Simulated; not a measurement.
Species: In19P19H44 rod of 8 cages, charge 0, multiplicity 1, gas phase. Level: PBE-D3(BJ)/def2-SVP. def2 core potentials replace the inner electrons of In. 1 Ha = 27.2114 eV.

| state (all at the geometry of the parent) | total energy (Ha) |
|---|---|
| parent, N electrons | -10120.49552 |
| N − 1 electrons | -10120.27554 |
| N + 1 electrons | -10120.57794 |

The Kohn–Sham HOMO–LUMO gap of the parent is 1.10 eV, and the atom farthest from the centroid lies 11.8 Å from it.

Work out the vertical ionisation energy, the vertical electron affinity and the fundamental gap. Read what the fundamental gap exceeds the Kohn–Sham gap by as a charging energy e²/C, and give C and the radius of a conducting sphere of that capacitance.

IE = E(N − 1) − E(N) = 0.21998 Ha = 5.99 eV. EA = E(N) − E(N + 1) = 0.08242 Ha = 2.24 eV. Both are measured against an electron at rest far away. Fundamental gap IE − EA = 3.75 eV. The basis has no diffuse functions, which puts the anion too high, so the affinity is too small and the gap too large. Charging energy U = 3.75 − 1.10 = 2.65 eV. C = e²/U = 0.1602 aF·eV / 2.65 eV = 0.060 aF. A sphere has C = 4πε₀R, so R = 14.40 eV·Å / U = 5.4 Å, against 11.8 Å to the farthest nucleus. The reading is a model: it holds as far as a semilocal functional adds the electron as a classical charge, and a dielectric around the species lowers U.
